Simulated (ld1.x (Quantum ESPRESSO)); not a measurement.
Results of a calculation; reference values are marked as such.
# Pseudopotentials across the periodic table

Generated with ld1.x 7.5 (TM, RRKJ, ultrasoft, PAW), atompaw 4.2 or ONCVPSP 4.0.1. The cutoff is in Ry: for ld1.x and atompaw files where the sum of valence levels is converged to 10 mRy in a Bessel basis, for ONCV files where the hardest occupied wave has 1 mHa per electron of residual kinetic energy. The error is the largest all-electron minus pseudo excitation energy over each file’s own test configurations (ionisations up to +4, promotions, holes and added fractions of an electron), all of which were solved. The labels leave out finer settings (local radius, basis sizes, second energies), which also bear on the numbers. Spin-polarised tests are not counted. The rows are a selection from randomly drawn settings: files with unsolved tests, undetermined cutoffs or missed reference levels are left out.

A true bound ghost makes a file unfit for plane-wave use even where its test errors are small: the radial tests pick states by their node count and pass the ghost by.

```csv
element,potential,cutoff (Ry),largest error (meV),bound ghosts
Li,"ultrasoft, LDA (PZ), scalar-relativistic, rc 1.10/4.50 (sp), local smoothed, core correction no, reference 1s2 2s1 2p0",45,+646,none
Si,"ultrasoft, LDA (PZ), fully relativistic, rc 1.85/1.90/1.50 (spd), local smoothed, core correction yes, reference 3s2 3p2",8,-20,none
Br,"TM, PBE, scalar-relativistic, rc 1.35/1.35/1.20 (spd), local s, core correction yes, reference 4s2 4p3",55,-54,"p, d"
Ru,"TM, PBE, scalar-relativistic, rc 0.95/1.40/2.05/2.15 (spdf), local p, core correction yes, reference 4s2 4p6 4d6 5s0 5p0",120,+132,none
```

Question: Fill in the row for P: PAW, PBEsol, scalar-relativistic, rc 0.80/0.90/0.85 (spd), local smoothed, core correction yes, reference 2s2 2p6 3s2 3p1.

Answer: cutoff 160 Ry, largest error +20 meV, bound ghosts: none.

Question: Fill in the row for Lu: TM, PW91, scalar-relativistic, rc 1.05/2.10/2.55 (spd), local smoothed, core correction yes, reference 5s2 5p6 5d1 6s0 6p0.

Answer: cutoff 90 Ry, largest error +84 meV, bound ghosts: none.

Question: Fill in the row for Po: TM, PBE, scalar-relativistic, rc 1.45/2.10/1.65 (spd), local s, core correction no, reference 6s2 6p4.

Answer: cutoff 60 Ry, largest error +105 meV, bound ghosts: none.

Run times: 7 timed runs behind this needed 0.79 to 2.3 s of wall time each (median 1.3 s), on one thread (processor not recorded).
